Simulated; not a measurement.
C2H4BN3, SMILES NB1N=CC=N1.

Coordinates come from a B3LYP-D3(BJ)/def2-SVP optimisation. The structure was generated by enumeration, and PubChem lists no compound with its InChIKey, so it may never have been made. One conformer was computed; it need not be the lowest.

Two levels are set side by side: PBE/def2-SVPD and CAM-B3LYP/def2-SVPD. Energy differences of separate SCF runs at the same geometry; the states with an electron removed or added have multiplicity 2 and 2. Differences are taken from unrounded values.

| quantity | CAM-B3LYP |
|---|---|
| vertical ionisation energy (eV) | 9.97 |
| vertical electron affinity (eV) | 0.62 |
| vertical singlet–triplet gap (eV) | 2.93 |

**Question.** What does PBE give, and how far is it from CAM-B3LYP? (The exact figures need the calculation; the answer reports its results.)

**Answer.** 
```
quantity                            PBE  PBE minus CAM-B3LYP
---------------------------------  ----  -------------------
vertical ionisation energy (eV)    9.39                -0.59
vertical electron affinity (eV)    0.65                 0.03
vertical singlet–triplet gap (eV)  2.48                -0.45
```
